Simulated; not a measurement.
All-electron atom: Cs IV in [Kr] 4d10 5s2 5p4.

Calculated with a radial shooting solver on a logarithmic mesh with Libxc functionals: scalar-relativistic Kohn-Sham, r2SCAN, spin-polarised, spherical densities, finite nucleus; open shells are filled with parallel spins first (spin-orbit coupling, left out, can overturn this in heavy ions); meta-GGA in the generalised Kohn-Sham scheme; Fermi nuclear charge, rms radius 4.8041 fm.

Energy parts (eV):
| part | energy |
|---|---|
| total | -211851.71 |
| kinetic | 223210.15 |
| electron-nucleus | -511104.46 |
| Hartree | 81258.94 |
| exchange-correlation | -5216.33 |

Orbitals (lengths in bohr, moments of r in powers of bohr; <r^-3> diverges for s and p1/2):
orbital  occ.  eigenvalue (eV)      <r^4>  <r^-3>      <r>      <r^2>
1s up       1        -35889.44  2.250e-06       -  0.02611  0.0009255
1s down     1        -35889.27  2.249e-06       -  0.02611  0.0009255
2s up       1        -5672.977  0.0003780       -   0.1121    0.01483
2s down     1        -5672.950  0.0003780       -   0.1121    0.01483
2p up       3        -5088.937  0.0002749    6588  0.09822    0.01178
2p down     3        -5088.827  0.0002749    6588  0.09822    0.01178
3s up       1        -1210.130    0.01574       -   0.2984     0.1018
3s down     1        -1210.047    0.01573       -   0.2984     0.1018
3p up       3        -1021.011    0.01653    1289   0.2966     0.1020
3p down     3        -1020.895    0.01652    1289   0.2966     0.1020
3d up       5        -743.7717    0.01419   176.6   0.2735    0.08837
3d down     5        -743.6483    0.01418   176.6   0.2735    0.08836
4s up       1        -255.1243     0.4336       -   0.6949     0.5447
4s down     1        -254.8581     0.4335       -   0.6953     0.5451
4p up       3        -194.2749     0.5824   260.8   0.7391     0.6213
4p down     3        -194.0329     0.5795   260.4   0.7391     0.6208
4d up       5        -105.3938      1.100   28.45   0.8353     0.8121
4d down     5        -105.0547      1.072   28.54   0.8324     0.8052
5s up       1         -55.7652      14.48       -    1.683      3.167
5s down     1         -53.3590      14.58       -    1.681      3.167
5p up       3         -40.8896      24.43   37.47    1.909      4.087
5p down     1         -38.4957      25.40   37.36    1.920      4.143

The highest occupied level is 5p down at -38.496 eV. For comparison, the ionisation energy in NIST's Atomic Spectra Database is 43 eV (theoretical). In exact Kohn-Sham theory the highest level is minus the ionisation energy, but local and semilocal functionals leave it too shallow, through self-interaction and a potential that decays too fast; potentials with the right tail come closer. The density falls to 0.001 e/bohr^3 at r = 3.59 bohr. Summed over all electrons, <r^2> = 37.44 bohr^2, which gives a Langevin (diamagnetic) susceptibility term of -29.7 x 10^-6 cm^3/mol.

Run time: the run behind this took 0.18 s of wall time on one thread (processor not recorded).
